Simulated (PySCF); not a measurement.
Computed shifts of a molecule C3H2F2O2, B3LYP/pcSseg-1 in PySCF, GIAO, gas phase, equivalent atoms averaged, in ppm (number of nuclei): ¹³C: 169.5 (1), 134.6 (1), 67.5 (1). ¹⁹F: -77.3 (2). ¹H: 4.37 (2). References: ¹³C against TMS (σ = 181.3 ppm); ¹⁷O against H2O (σ = 333.8 ppm); ¹⁹F against CFCl3 (σ = 161.7 ppm); ¹H against TMS (σ = 31.68 ppm), references at their B3LYP-D3(BJ)/def2-TZVP geometries, non-relativistic. Coordinates come from a TPSSh-D3(BJ)/def2-SVP optimisation. Other conformers were not sampled.

Task: Which molecule gave these data?
(A) FC(F)=C1OCO1
(B) FC1=C(F)OCO1
(C) C=C1OC(F)(F)O1
(D) FC1(F)OC=CO1

Result: C, C=C1OC(F)(F)O1
